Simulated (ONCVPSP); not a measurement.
**Logarithmic derivatives: Er (Z = 68), ONCV**

```
Element                 : erbium
Generator               : ONCVPSP 4.0.1
Type                    : optimised norm-conserving Vanderbilt (ONCV)
Functional              : PBE
Relativity              : scalar-relativistic
Frozen core             : [Kr] 4d10
Valence charge          : 22
Reference configuration : 4f12 5s2 5p6 6s1.75 (charge +0.25)
Partial waves           : 5s+6s: rc 2.35 bohr, ncon 4, nbas 7, qcut 5.8 1/bohr, 2 projectors; 5p: rc 1.80 bohr, ncon 4, nbas 9, qcut 7.5 1/bohr, 2 projectors, debl 3.5 Ha; d scattering state at 0.05 Ha: rc 1.85 bohr, ncon 4, nbas 7, qcut 5.1 1/bohr, 2 projectors, debl 0.7 Ha; 4f: rc 0.60 bohr, ncon 4, nbas 7, qcut 18.3 1/bohr, 2 projectors, debl 3.6 Ha
Local potential         : polynomial inside 0.60 bohr (lpopt 5, dvloc0 0 Ha)
Core correction         : Teter function, fcfact 5, rcfact 1.75
```

The phase is arctan(r·R′/R) of the radial function R(r), unwrapped; energies in Ha, scanned from -3 to 5 Ha. A pole is an energy at which the radial function vanishes at the test radius. The pseudo phase is shifted by a multiple of π to meet the all-electron one at the reference energy, and phase errors are pseudo minus all-electron; the curves can meet again beyond the range given. Levels narrower than the energy grid can be missing from the lists of poles.

| channel | radius (bohr) | reference energy (Ha) | poles, all-electron | poles, pseudo | unbroken range about the reference energy with phases within 0.05 rad | phase error 1 Ha above the reference energy (rad) |
| --- | --- | --- | --- | --- | --- | --- |
| s | 2.38 | -0.19 | -1.87, 2.52 | -1.87, 1.89, 2.88 | below 1.8 | -0.005 |
| p | 1.83 | -1.03 | 0.01 | 0.01 | the whole range | -0.000 |
| d | 1.87 | 0.05 | 1.91 | 1.91 | the whole range | +0.000 |
| f | 0.61 | -0.17 | none | none | the whole range | +0.000 |

Note: ghosts flagged at negative energy: s at -787.3 eV, p at -359.8 eV; GHOST(+) flagged for d at 3.5 eV, s at 59.3 eV. A true bound ghost makes a file unfit for plane-wave use.

Phases in the s channel:

```csv
E (Ha),all-electron,pseudo
-2.98,1.299,1.299
-2.54,1.213,1.212
-2.10,0.029,0.028
-1.66,-1.729,-1.729
-1.22,-1.871,-1.871
-0.78,-2.024,-2.024
-0.34,-2.349,-2.349
0.10,-3.264,-3.264
0.54,-4.131,-4.135
0.98,-4.430,-4.436
1.42,-4.561,-4.574
1.86,-4.636,-4.694
2.30,-4.689,-7.763
2.74,-4.734,-7.839
3.18,-4.777,-7.883
3.62,-4.826,-7.925
4.06,-4.896,-7.973
4.50,-5.027,-8.041
4.94,-5.415,-8.168
```

Cost: the ONCVPSP run behind this needed 7.8 s of wall time on one thread (processor not recorded).
